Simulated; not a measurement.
Born–Oppenheimer molecular dynamics of CH₅Cl₂FOSi (11 atoms, charge 0, multiplicity 1). It starts from a rough guess of a transition structure, not a stationary point.

All numbers below come from UKS LDA/STO-3G.

- ensemble: NVE (velocity Verlet)
- time step: 0.5 fs
- steps asked: 150
- starting velocities drawn for: 100 K
- seed: 931740

Frames 2.5 fs apart, positions in Å, forces in eV/Å.

Velocities at 0 fs (Å/ps):

```
Si 3.79 -1.25 1.60
O -2.54 3.05 -1.10
C 4.05 1.94 4.08
Cl -1.91 0.41 -0.91
Cl -0.27 -0.89 -1.98
H -4.15 3.21 -7.51
H 4.45 -8.03 -3.14
F -2.22 -0.31 1.49
H -7.14 -1.59 -7.43
H 4.35 -4.14 10.79
H 7.51 -3.43 5.38
```

```xyz
11
Properties=species:S:1:pos:R:3:forces:R:3 time_fs=0 energy_less_start_eV=0.000 T=100
Si -0.072 0.418 1.382 1.06 -5.40 -4.23
O 0.606 -0.012 -0.520 1.89 0.23 4.67
C -0.259 -0.187 -1.605 -1.02 -0.35 -0.33
Cl -1.194 1.992 0.725 -1.11 1.51 -0.51
Cl 1.459 1.248 2.342 2.02 1.37 1.68
H -1.076 -0.458 1.937 -0.59 0.25 0.62
H 1.020 -1.022 0.133 -0.59 0.51 0.74
F 0.955 -1.301 1.302 -0.73 2.00 -1.49
H -0.911 -1.055 -1.467 -0.67 -0.65 -0.24
H -0.876 0.705 -1.724 -0.56 0.65 -0.19
H 0.347 -0.327 -2.504 0.30 -0.12 -0.73
11
Properties=species:S:1:pos:R:3:forces:R:3 time_fs=2.5 energy_less_start_eV=-0.122 T=204
Si -0.061 0.409 1.382 0.24 -5.04 -4.26
O 0.603 -0.004 -0.514 1.99 -0.14 4.86
C -0.252 -0.184 -1.597 -1.76 -0.96 -1.17
Cl -1.200 1.994 0.723 -0.87 1.24 -0.40
Cl 1.460 1.246 2.339 2.14 1.42 1.75
H -1.102 -0.442 1.937 -0.28 0.32 0.52
H 1.013 -1.025 0.146 -0.51 0.61 0.50
F 0.948 -1.299 1.303 -0.71 1.87 -1.32
H -0.941 -1.070 -1.492 0.19 0.26 -0.14
H -0.881 0.715 -1.705 -0.24 0.32 -0.28
H 0.371 -0.338 -2.509 -0.19 0.12 -0.05
11
Properties=species:S:1:pos:R:3:forces:R:3 time_fs=5 energy_less_start_eV=-0.429 T=468
Si -0.051 0.389 1.372 -0.72 -4.13 -3.63
O 0.608 0.003 -0.489 1.10 -0.28 3.75
C -0.253 -0.185 -1.593 -1.80 -0.18 -1.30
Cl -1.207 1.999 0.719 -0.55 0.87 -0.29
Cl 1.465 1.248 2.338 1.95 1.30 1.60
H -1.144 -0.407 1.966 0.28 0.41 0.25
H 0.977 -0.993 0.187 -0.03 0.19 -0.33
F 0.939 -1.291 1.301 -0.79 1.59 -0.58
H -0.963 -1.074 -1.525 0.56 0.54 0.12
H -0.899 0.742 -1.701 0.48 -0.60 -0.16
H 0.385 -0.341 -2.517 -0.49 0.29 0.56
11
Properties=species:S:1:pos:R:3:forces:R:3 time_fs=7.5 energy_less_start_eV=-0.748 T=742
Si -0.041 0.361 1.355 -1.23 -2.61 -2.52
O 0.617 0.009 -0.451 -0.18 -0.10 1.71
C -0.263 -0.187 -1.596 -0.50 0.76 0.02
Cl -1.215 2.005 0.716 -0.21 0.46 -0.22
Cl 1.473 1.251 2.340 1.51 1.03 1.28
H -1.171 -0.349 2.012 0.58 0.25 0.05
H 0.940 -0.952 0.208 0.54 -0.51 -0.95
F 0.928 -1.277 1.296 -0.84 1.13 0.18
H -0.957 -1.051 -1.551 0.00 -0.27 0.40
H -0.893 0.738 -1.707 0.34 -0.34 -0.05
H 0.374 -0.329 -2.498 0.00 0.19 0.10
11
Properties=species:S:1:pos:R:3:forces:R:3 time_fs=10 energy_less_start_eV=-0.901 T=873
Si -0.034 0.327 1.332 -1.12 -0.84 -1.22
O 0.625 0.016 -0.407 -1.24 0.15 -0.80
C -0.276 -0.185 -1.599 1.02 0.58 1.53
Cl -1.224 2.011 0.711 0.11 0.02 -0.22
Cl 1.483 1.257 2.345 0.93 0.68 0.84
H -1.164 -0.278 2.061 0.45 -0.13 0.04
H 0.934 -0.940 0.179 0.79 -0.92 -0.48
F 0.914 -1.261 1.292 -0.69 0.48 0.32
H -0.949 -1.042 -1.554 -0.37 -0.74 0.49
H -0.870 0.719 -1.716 -0.46 0.76 0.02
H 0.363 -0.306 -2.473 0.58 -0.03 -0.52
11
Properties=species:S:1:pos:R:3:forces:R:3 time_fs=12.5 energy_less_start_eV=-0.916 T=886
Si -0.030 0.291 1.307 -0.82 0.91 0.01
O 0.628 0.022 -0.365 -1.53 -0.24 -3.03
C -0.283 -0.181 -1.594 1.24 0.23 1.49
Cl -1.232 2.018 0.707 0.37 -0.39 -0.23
Cl 1.495 1.263 2.350 0.36 0.30 0.38
H -1.132 -0.213 2.113 0.14 -0.50 0.13
H 0.972 -0.976 0.123 0.39 -0.18 0.40
F 0.898 -1.242 1.289 -0.21 -0.62 0.23
H -0.958 -1.070 -1.529 0.27 0.19 0.31
H -0.870 0.737 -1.724 -0.37 0.41 0.22
H 0.382 -0.284 -2.473 0.16 -0.13 0.09
11
Properties=species:S:1:pos:R:3:forces:R:3 time_fs=15 energy_less_start_eV=-0.656 T=663
Si -0.027 0.258 1.281 -1.04 2.63 1.37
O 0.626 0.027 -0.335 -1.09 -0.88 -4.61
C -0.285 -0.175 -1.582 0.98 0.90 1.07
Cl -1.239 2.024 0.702 0.55 -0.77 -0.22
Cl 1.508 1.270 2.357 -0.12 -0.06 -0.05
H -1.090 -0.177 2.172 0.04 -0.63 0.05
H 1.032 -1.022 0.089 -0.32 0.95 0.92
F 0.881 -1.226 1.286 0.54 -1.97 0.29
H -0.953 -1.088 -1.486 0.58 0.74 0.06
H -0.888 0.775 -1.718 0.31 -0.78 0.42
H 0.410 -0.270 -2.467 -0.42 -0.14 0.69
11
Properties=species:S:1:pos:R:3:forces:R:3 time_fs=17.5 energy_less_start_eV=-0.478 T=510
Si -0.027 0.230 1.259 -1.70 4.21 2.86
O 0.621 0.030 -0.322 -0.51 -0.84 -5.12
C -0.282 -0.165 -1.565 1.25 1.16 1.50
Cl -1.246 2.029 0.696 0.65 -1.10 -0.18
Cl 1.521 1.277 2.363 -0.49 -0.35 -0.41
H -1.044 -0.179 2.233 0.12 -0.54 -0.27
H 1.075 -1.016 0.106 -0.58 1.06 0.70
F 0.866 -1.216 1.285 1.22 -2.97 0.48
H -0.918 -1.069 -1.439 0.01 0.10 -0.07
H -0.893 0.775 -1.689 0.23 -0.58 0.33
H 0.417 -0.263 -2.426 -0.19 -0.14 0.17
11
Properties=species:S:1:pos:R:3:forces:R:3 time_fs=20 energy_less_start_eV=-0.415 T=455
Si -0.030 0.210 1.243 -2.19 5.39 3.92
O 0.613 0.029 -0.327 0.01 -0.11 -4.12
C -0.273 -0.150 -1.540 1.52 0.13 1.87
Cl -1.252 2.031 0.691 0.70 -1.36 -0.09
Cl 1.532 1.283 2.369 -0.77 -0.58 -0.69
H -0.993 -0.211 2.278 0.04 -0.34 -0.51
H 1.087 -0.952 0.162 -0.16 0.07 -0.21
F 0.855 -1.216 1.285 1.57 -3.20 0.64
H -0.882 -1.044 -1.395 -0.54 -0.59 -0.14
H -0.887 0.745 -1.641 -0.47 0.69 0.05
H 0.414 -0.265 -2.377 0.29 -0.09 -0.72
11
Properties=species:S:1:pos:R:3:forces:R:3 time_fs=22.5 energy_less_start_eV=-0.390 T=434
Si -0.038 0.203 1.234 -1.96 5.71 4.10
O 0.605 0.028 -0.348 0.77 0.68 -1.75
C -0.256 -0.134 -1.506 0.36 -1.00 0.29
Cl -1.256 2.032 0.685 0.69 -1.51 0.00
Cl 1.543 1.289 2.373 -0.99 -0.73 -0.88
H -0.941 -0.264 2.294 -0.31 -0.13 -0.44
H 1.090 -0.885 0.207 0.39 -1.03 -0.89
F 0.848 -1.225 1.287 1.60 -2.65 0.38
H -0.874 -1.047 -1.361 -0.19 -0.02 -0.33
H -0.904 0.748 -1.588 -0.20 0.53 -0.06
H 0.422 -0.271 -2.365 -0.16 0.15 -0.41
11
Properties=species:S:1:pos:R:3:forces:R:3 time_fs=25 energy_less_start_eV=-0.361 T=409
Si -0.050 0.207 1.235 -0.85 4.94 3.42
O 0.600 0.029 -0.375 2.19 0.78 1.41
C -0.238 -0.122 -1.471 -1.91 -1.04 -2.45
Cl -1.259 2.030 0.679 0.64 -1.52 0.07
Cl 1.552 1.293 2.376 -1.18 -0.83 -0.99
H -0.907 -0.325 2.285 -0.69 0.04 -0.21
H 1.112 -0.874 0.204 0.12 -1.08 -0.58
F 0.847 -1.242 1.290 1.49 -1.63 -0.49
H -0.876 -1.052 -1.346 0.19 0.52 -0.38
H -0.931 0.779 -1.539 0.69 -0.57 -0.06
H 0.421 -0.268 -2.375 -0.69 0.38 0.27
11
Properties=species:S:1:pos:R:3:forces:R:3 time_fs=27.5 energy_less_start_eV=-0.392 T=436
Si -0.064 0.222 1.243 0.46 3.45 2.51
O 0.604 0.034 -0.397 3.60 0.28 3.92
C -0.230 -0.116 -1.448 -3.20 -0.78 -3.90
Cl -1.262 2.025 0.673 0.56 -1.40 0.13
Cl 1.558 1.295 2.377 -1.32 -0.88 -1.01
H -0.912 -0.383 2.262 -0.75 0.25 -0.18
H 1.139 -0.922 0.168 -0.64 -0.27 0.22
F 0.850 -1.265 1.292 1.23 -0.66 -1.28
H -0.871 -1.030 -1.352 -0.07 0.10 -0.20
H -0.921 0.781 -1.494 0.50 -0.44 -0.19
H 0.384 -0.243 -2.374 -0.37 0.35 0.00
```

Of the whole run (75 fs, mean temperature of the second half 516 K): The conserved energy stayed within 0.21 meV per atom of its start (net change -0.14 meV per atom), so the integration is sound. The kinetic energy rose, since the run started high on the potential surface and went downhill. A run of 0.075 ps of so small a system gives no equilibrium averages. The orbitals were unrestricted but ended closed-shell. Limits of this set-up: minimal basis.

The run took 7.3 min on 1 thread of Arm Neoverse V1, on a shared host, peak memory 0.11 GiB.
